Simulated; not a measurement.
Species: U10+. Configuration: [Hg] 6p2. Method: Dirac Kohn-Sham, PBE, spin-unpolarised, spherical densities, finite nucleus; open shells are shared between the two j in proportion to 2j + 1; Fermi nuclear charge, rms radius 5.8571 fm; computed with a radial shooting solver on a logarithmic mesh with Libxc functionals.

Normalised radial functions P(r) = r R(r) (large component), r in bohr:

r,6s1/2
0.0007295,0.0616
0.001124,0.0812
0.001731,0.1042
0.002666,0.1279
0.004107,0.1458
0.006326,0.1447
0.009744,0.1049
0.01501,0.0078
0.02312,-0.1329
0.03561,-0.2229
0.05529,-0.0947
0.08517,0.2263
0.1312,0.2409
0.2021,-0.2951
0.3113,-0.2639
0.4794,0.5605
0.7385,0.1304
1.138,-1.0052
1.752,-0.7217
2.699,-0.1096
4.157,-0.0023

6s1/2: eigenvalue -173.71 eV, 5 radial nodes at r = 0.0154, 0.0634, 0.163, 0.358, 0.771 bohr, <r> = 1.33 bohr, 90 % of the charge inside 1.86 bohr.

Timing: the run behind this took 0.16 s of wall time on one thread (processor not recorded).
